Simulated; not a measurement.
Es42+, configuration [Kr] 4d10 4f11. All-electron calculation, scalar-relativistic Kohn-Sham, PBE, spin-polarised, spherical densities, finite nucleus; open shells are filled with parallel spins first (spin-orbit coupling, left out, can overturn this in heavy ions); Fermi nuclear charge, rms radius 5.85 fm (estimated from 0.836 A^(1/3) + 0.57 fm). Program: a radial shooting solver on a logarithmic mesh with Libxc functionals.

Radial electron density D(r) = 4 pi r^2 rho(r):

| r (bohr) | D(r) (e/bohr) | spin D(r) |
|---|---|---|
| 0.001046 | 34.49 | -0.000243 |
| 0.001179 | 39.69 | -0.000278 |
| 0.001329 | 45.50 | -0.000316 |
| 0.001499 | 51.94 | -0.000358 |
| 0.00169 | 59.03 | -0.000403 |
| 0.001905 | 66.74 | -0.000452 |
| 0.002148 | 75.03 | -0.000502 |
| 0.002422 | 83.82 | -0.000554 |
| 0.002731 | 92.96 | -0.000606 |
| 0.003079 | 102.3 | -0.000658 |
| 0.003472 | 111.5 | -0.000708 |
| 0.003914 | 120.4 | -0.000756 |
| 0.004413 | 128.6 | -0.000800 |
| 0.004976 | 135.6 | -0.000842 |
| 0.00561 | 141.2 | -0.000884 |
| 0.006326 | 144.9 | -0.000934 |
| 0.007132 | 146.5 | -0.000999 |
| 0.008042 | 146.0 | -0.00109 |
| 0.009067 | 143.4 | -0.00124 |
| 0.01022 | 139.2 | -0.00147 |
| 0.01153 | 134.4 | -0.00180 |
| 0.013 | 129.9 | -0.00226 |
| 0.01465 | 127.2 | -0.00288 |
| 0.01652 | 127.6 | -0.00365 |
| 0.01863 | 132.1 | -0.00454 |
| 0.021 | 141.2 | -0.00543 |
| 0.02387 | 155.2 | -0.00618 |
| 0.02691 | 170.4 | -0.00633 |
| 0.03035 | 184.8 | -0.00541 |
| 0.03421 | 194.9 | -0.00252 |
| 0.03858 | 198.0 | 0.00392 |
| 0.04349 | 193.2 | 0.0168 |
| 0.04904 | 181.9 | 0.0415 |
| 0.05529 | 168.4 | 0.0879 |
| 0.06234 | 158.4 | 0.174 |
| 0.07029 | 156.5 | 0.328 |
| 0.07925 | 164.1 | 0.595 |
| 0.08936 | 177.4 | 1.03 |
| 0.1007 | 188.4 | 1.72 |
| 0.1136 | 189.0 | 2.72 |
| 0.1281 | 175.5 | 4.09 |
| 0.1444 | 152.0 | 5.79 |
| 0.1628 | 128.3 | 7.70 |
| 0.1836 | 114.7 | 9.60 |
| 0.207 | 114.7 | 11.1 |
| 0.2334 | 122.7 | 11.9 |
| 0.2631 | 127.9 | 11.7 |
| 0.2967 | 121.0 | 10.5 |
| 0.3345 | 100.4 | 8.45 |
| 0.3771 | 71.91 | 6.09 |
| 0.4252 | 43.94 | 3.87 |
| 0.4794 | 22.69 | 2.13 |
| 0.5406 | 9.781 | 1.00 |
| 0.6095 | 3.472 | 0.393 |
| 0.6872 | 0.9953 | 0.126 |
| 0.7748 | 0.2252 | 0.0320 |
| 0.8736 | 0.03918 | 0.00622 |
| 0.985 | 0.005088 | 0.000892 |

D(r) has 4 maxima, at r = 0.00736, 0.0380, 0.107, 0.263 bohr, and minima at 0.0154, 0.0675, 0.194 bohr, inside which lie 1.82, 10.75, 30.46 electrons.

Time and hardware: the run behind this took 0.22 s of wall time on one thread (processor not recorded).
